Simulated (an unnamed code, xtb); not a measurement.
**Relative energy of two isomers of C5H4OS**

Structure X: `S=c1cccco1`, a singlet. Structure Y: `O=Cc1ccsc1`, a singlet. Both are isolated molecules in the gas phase, relaxed with B3LYP-D3(BJ)/def2-SVP, each in the lowest conformer that the search found.

**Question.** Estimate E(Y) − E(X) at the level CCSD(T)/def2-SVP + ΔMP2/def2-TZVPP.

**Answer.** Calculated at CCSD(T)/def2-SVP + ΔMP2/def2-TZVPP: E(Y) − E(X) = −14.7 kcal/mol, so structure Y lies lower.

The same difference at several levels:

```tsv
level	geometry	E(Y) − E(X) (kcal/mol)	departure from the last row (kcal/mol)	job, with rough time for the two
GFN2-xTB	GFN2-xTB	+5.8	+20.5	optimisation
HF/STO-3G	GFN2-xTB	−15.6	−0.8	single point, 0.64 s
r2SCAN-D4/def2-SVP	GFN2-xTB	−8.8	+5.9	single point, 4.5 s
B3LYP-D3(BJ)/def2-SVP	B3LYP-D3(BJ)/def2-SVP	−8.2	+6.6	optimisation, 43 s
HF/def2-SVP	B3LYP-D3(BJ)/def2-SVP	−10.8	+3.9	part of the CCSD(T) run
MP2/def2-SVP	B3LYP-D3(BJ)/def2-SVP	−16.3	−1.6	part of the CCSD(T) run
CCSD(T)/def2-SVP	B3LYP-D3(BJ)/def2-SVP	−13.5	+1.2	single point
CCSD(T)/def2-SVP + ΔMP2/def2-TZVPP	B3LYP-D3(BJ)/def2-SVP	−14.7		single point, 71 s
```

As drawn, Y has 1 C=O, 3 C∷C, 2 C∷S in place of 1 C=S, 1 C–C, 2 C=C, 2 C–O (∷ is an aromatic bond). Structure X has a 6-membered ring, Y a 5-membered ring (with an aromatic ring).

GFN2-xTB puts the two in the other order. The largest departure from CCSD(T)/def2-SVP + ΔMP2/def2-TZVPP is that of GFN2-xTB, 20.5 kcal/mol. The last row adds to CCSD(T) the change of the MP2 difference between the two basis sets, here −1.2 kcal/mol.

With thermal terms from frequencies at re-optimised GFN2-xTB minima (ideal gas, soft modes damped towards free rotors, one conformer each, 298.15 K, 1 atm): the zero-point term adds −1.0 kcal/mol; ΔH is −15.5 and ΔG −16.1 kcal/mol.

The correlated steps freeze 11 core orbitals. Programs: unnamed code, xtb 6.7.1; the last row on 2 threads of Intel(R) Xeon(R) Processor @ 2.70GHz on a shared host.
